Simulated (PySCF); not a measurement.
## Shieldings and the share of exact exchange

Molecule: SMILES [GeH2]([C]#C)[SiH3], C2H6GeSi.

Mapped SMILES: `[CH:1]#[C:2][GeH2:3][SiH3:4]` (H(Xn): hydrogen on atom n).

GIAO shieldings (ppm, equivalent atoms averaged) in PySCF 2.14 on the PBE0-D3(BJ)/def2-SVP geometry, basis pcSseg-2, gas phase, non-relativistic:

```csv
functional,exact exchange (%),σ(C2),σ(Ge3)
BLYP,0,90.8,1533.4
BP86,0,94.7,1553.3
PBE,0,94.3,1564.9
B3LYP,20,93.6,1575.6
PBE0,25,97.8,1615.1
mPW1PW91,25,97.4,1606.8
HF,100,107.0,1732.0
```

Task: Fit each shielding as a line in the percentage of exact exchange.

Result: σ(C2) = 93.1 + 0.14 x (rms 1.5 ppm); σ(Ge3) = 1553.0 + 1.82 x (rms 12.4 ppm). The functionals also differ in their semilocal parts, which the line can't hold; Hartree–Fock has no correlation at all.

Task: What does the line predict for BHandHLYP (50 %), and what does the run give?

Result: σ(C2): 100.1 predicted, 98.0 computed; σ(Ge3): 1644.0 predicted, 1636.1 computed ppm.

Timing: 8 timed runs behind this (inputs of 10 atoms) took 21 to 55 s of wall time each (median 42 s), on one thread of Arm Neoverse N1 or Arm Neoverse V1. The hosts were shared, so the times are rough.
